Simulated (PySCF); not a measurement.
Values are calculated unless marked as measured or tabulated.
## SiGeBH5NClF

The system: SiGeBH5NClF, a small molecule (built as: Ge site whose three back bonds go to F, Cl, BHSiH3; end group NH); neutral, doublet. The structure, one conformer, was relaxed in the gas phase by PBE0-D3(BJ)/def2-SVP. No frequency run checks that it is a minimum.

SMILES: [NH][Ge]([F])([Cl])[BH][SiH3]

Coordinates in Å:
```
Ge1    -1.339   -0.198   -0.155
F2     -1.426    1.233   -1.152
Cl3    -1.218   -1.886   -1.516
B4      0.477   -0.454    0.740
Si5     2.099    0.428   -0.051
N6     -2.946   -0.385    0.736
H7      0.509   -1.187    1.696
H8      1.963    0.672   -1.517
H9      3.367   -0.313    0.224
H10     2.160    1.756    0.647
H11    -3.614    0.306    0.359
```

EPR values by unrestricted B3LYP, IGLO-III on B Cl F N Si, def2-TZVP-core on Ge, pcH-1 on H (-core: s and p functions uncontracted, three tight s functions added).

(1) Predict g and the largest hyperfine couplings. Where does the spin sit?

(2) How do the isotropic couplings move with BHandHLYP?

## Answers

(1) g = 1.9991, 2.0034, 2.0076. The spin sits on N6 (101 %, bonded to 1 Ge + 1 H) by Mulliken populations.
| atom | isotope | isotropic (MHz) | dipolar, principal values (MHz) |
| --- | --- | --- | --- |
| N6 | 14N | 26.5 | -42.0, -40.5, 82.5 |
| H11 | 1H | -57.2 | -50.7, -8.6, 59.4 |
| Cl3 | 35Cl | 7.8 | -9.8, -9.3, 19.2 |
| F2 | 19F | -17.0 | -9.0, -1.9, 10.9 |
| Ge1 | 73Ge | 16.2 | -1.2, 0.0, 1.1 |
| B4 | 11B | 4.3 | -1.8, -1.5, 3.2 |

(2) N6 26.5 to 36.0 MHz, H11 -57.2 to -66.2 MHz, Cl3 7.8 to 8.1 MHz, F2 -17.0 to -18.2 MHz.

Hyperfine couplings lack scalar relativity, which matters from Cu on.

The 2 runs behind this took 9 min in all, one thread each of Arm Neoverse V2 on a shared host, launched as `OMP_NUM_THREADS=1 python cluster_run.py task.json out`.
